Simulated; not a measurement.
`FCO[SiH3]` + `BrC1CO1` → `FCO[SiH2]Br` + `C1CO1`  (formal exchange of groups at the Si–H bond)

Gas-phase electronic energies from the program, PBE0-D4/def2-TZVP geometries. CCSD(T)/CBS adds triple-zeta CCSD(T) − MP2 to the extrapolated MP2 energy (def2 sets, frozen cores). DFT in def2-TZVPP. B3LYP here is the variant with VWN-RPA as its local correlation; programs differ in this. For Br outer-core shells are correlated without core-valence functions, which leaves a few kJ/mol of doubt a bond. Scalar relativity is left out up to krypton. One conformer a species, not always the lowest.

```tsv
level	ΔE (kJ/mol)	difference from CCSD(T)/CBS
PBE0-D4	-151.4	3.3
ωB97M-V	-152.6	2.1
PBE	-141.0	13.7
PBE0	-150.3	4.4
B3LYP	-146.0	8.7
HF/def2-TZVPP	-161.9	-7.2
CCSD/def2-TZVPP	-150.8	3.9
HF/def2-QZVPP	-162.2	-7.5
SCS-MP2/def2-QZVPP	-152.4	2.3
HF/CBS(def2)	-162.2	-7.5
CCSD(T)/CBS	-154.7	0
```

Largest T1 diagnostic among the species: 0.012.

In def2-TZVPP, CCSD(T) changes the Hartree–Fock value by +14.2 kJ/mol (the triples alone add +3.1 kJ/mol) and MP2 changes it by +10.4 kJ/mol. From PBE to PBE0 (25 % exact exchange), in def2-TZVPP and without D4, ΔE moves by −9.3 kJ/mol.

CCSD(T)/CBS has its own doubt, a few kJ/mol and more with outer-core shells, so smaller differences from it don't rank the levels.

Wall-clock times of runs on species here (7 to 9 atoms): PBE0-D4/def2-TZVPP single point (4 runs), 1.4 to 3.3 s each on 2 to 4 threads; PBE0-D4/def2-TZVP vibrational analysis (3 runs), 15 s to 2 min each on 2 threads. They ran on Arm Neoverse V1 or Intel Xeon 6975P-C (where recorded). Some hosts were shared with other jobs. The program was a development build.
